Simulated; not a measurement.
Ra, 88 electrons, occupied as [Rn] 6d2 (not the ground configuration). Calculated with a radial shooting solver on a logarithmic mesh with Libxc functionals: scalar-relativistic Kohn-Sham, RPBE, spin-unpolarised, spherical densities, point nucleus.

Local quantities along the radius. ELF = 1/(1 + alpha^2) is the electron localisation function; alpha = (tau - tau_W)/tau_unif compares the Pauli kinetic energy density with that of the uniform gas; s = |grad rho|/(2 (3 pi^2)^(1/3) rho^(4/3)) is the reduced gradient; r v_xc is r times the local exchange-correlation potential (hartree bohr). tau is taken from the large components.

r (bohr)     ELF    alpha       s   r v_xc
0.0009338  1.000  0.02084  0.9682  -0.1587
0.001296   0.999  0.02388  0.8273  -0.1819
0.0018     0.999  0.02869  0.7299  -0.2150
0.002498   0.999  0.03668  0.6683  -0.2578
0.003468   0.997  0.05088  0.6379  -0.3095
0.004814   0.994  0.07855  0.6367  -0.3675
0.006683   0.981   0.1389  0.6637  -0.4261
0.009277   0.924   0.2865  0.7124  -0.4760
0.01298    0.689   0.6722  0.7397  -0.5081
0.01802    0.374    1.294  0.6127  -0.5258
0.02502    0.393    1.243  0.3488  -0.6051
0.03473    0.664   0.7113  0.2905  -0.7726
0.04821    0.727   0.6129  0.4101  -0.8889
0.06692    0.446    1.115  0.4606  -0.8939
0.0929     0.420    1.176  0.2280  -0.9912
0.129      0.703   0.6505  0.2927   -1.224
0.179      0.464    1.074  0.4734   -1.176
0.2505     0.411    1.197  0.1646   -1.254
0.3478     0.718   0.6262  0.3131   -1.510
0.4828     0.430    1.150  0.5604   -1.304
0.6702     0.457    1.091  0.3364   -1.259
0.9303     0.637   0.7546  0.5187   -1.303
1.291      0.352    1.358  0.6427   -1.078
1.793      0.595   0.8256  0.5670   -1.089
2.489      0.626   0.7728  0.9371  -0.9834
3.455      0.148    2.397   1.447  -0.7069
4.835      0.041    4.813   1.384  -0.5911
6.711      0.032    5.493   1.721  -0.5523
9.316      0.012    8.956   2.840  -0.4400
12.93      0.002    21.31   6.061  -0.3982
17.95      0.000    99.34   18.70  -0.1822

On this mesh the ELF has minima near r = 0.021, 0.079, 0.21, 0.57, 1.3 bohr, which separate the shells, and maxima near 0.041 (0.74), 0.13 (0.70), 0.35 (0.72), 0.79 (0.64), 2.1 (0.70).

Self-consistent cycle (total energy in hartree, residual of the potential): 1: -24972.92302, 9e+00; 2: -24975.09365, 5e+00; 3: -24975.00964, 1e+00; 4: -24974.81391, 6e-02; 5: -24974.82287, 2e-02; 6: -24974.82755, 3e-03; 7: -24974.82761, 3e-03; 8: -24974.82761, 7e-04; 9: -24974.82762, 2e-05; 10: -24974.82762, 7e-06; 11: -24974.82762, 2e-06; 12: -24974.82762, 1e-07; 13: -24974.82762, 6e-08; 14: -24974.82762, 1e-08.

Timing: the calculation behind this took 0.25 s (wall time) on one thread of Arm Neoverse N1. The host was shared, so the time is rough.
